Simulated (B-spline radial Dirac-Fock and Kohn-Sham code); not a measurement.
**Form factor and incoherent scattering function of Xe³⁶⁺**

System: the Xe³⁶⁺ ion in the configuration 1s2 2s2 2p6 3s2 3p6.

The run's input, task.json:

```json
{"items": [{
  "Z": 54,
  "q": 36,
  "cfg": [[1, 0, 2], [2, 0, 2], [2, 1, 6], [3, 0, 2], [3, 1, 6]],
  "A": 132,
  "rrms": 4.7859,
  "do": ["scatter"],
  "s": [0.0, 0.08, 0.1, 0.12, 0.15, 0.18, 0.21, 0.26, 0.31, 0.38, 0.46, 0.55, 0.67, 0.81, 0.98, 1.18, 1.43, 1.73, 2.09, 2.53, 3.06, 3.71, 4.48],
  "pz": [0, 0.1, 0.14, 0.21, 0.3, 0.43, 0.63, 0.9, 1.3, 1.9, 2.7, 3.9, 5.7, 8.2, 12.0, 17.0, 25.0, 36.0, 51.0, 74.0, 110.0],
  "hv_scatter": [1000, 2000, 10000, 17479.3, 20000, 200000, 500000, 1000000]
}]}
```

Run with: `python xray_run.py task.json out`

Model: Dirac-Fock densities. Program: a radial finite-basis atomic code. f₀ is the Fourier transform of the spherical electron density, S the Waller-Hartree incoherent function, and s = sin θ/λ. The electron scattering factor follows from the Mott-Bethe formula f_e = 0.023934 Å⁻¹·(Z − f₀)/s².

```
s (Å⁻¹)      f₀       S  f_e (Å)
      0  18.000   0.000        –
   0.08  17.962   0.042  134.769
    0.1  17.941   0.065   86.303
   0.12  17.915   0.093   59.975
   0.15  17.868   0.145   38.435
   0.18  17.811   0.208   26.733
   0.21  17.743   0.282   19.677
   0.26  17.609   0.428   12.884
   0.31  17.448   0.601    9.103
   0.38  17.180   0.886    6.103
   0.46  16.819   1.263    4.205
   0.55  16.350   1.744    2.979
   0.67  15.640   2.449    2.045
   0.81  14.720   3.326    1.433
   0.98  13.532   4.404    1.008
   1.18  12.128   5.618    0.720
   1.43  10.496   6.980    0.509
   1.73   8.863   8.361    0.361
   2.09   7.434   9.694    0.255
   2.53   6.313  10.953    0.178
   3.06   5.451  12.113    0.124
   3.71   4.599  13.234    0.086
   4.48   3.640  14.279    0.060
```

f₀ starts at the number of electrons, 18, and has fallen to half at s ≈ 1.70 Å⁻¹. The sum of ⟨r²⟩ over the electrons is 0.7992 bohr². For an ion f_e diverges as s goes to zero, because of the net charge.

Values without a named source are computed, but for edge energies of neutral atoms, which are taken from tables.
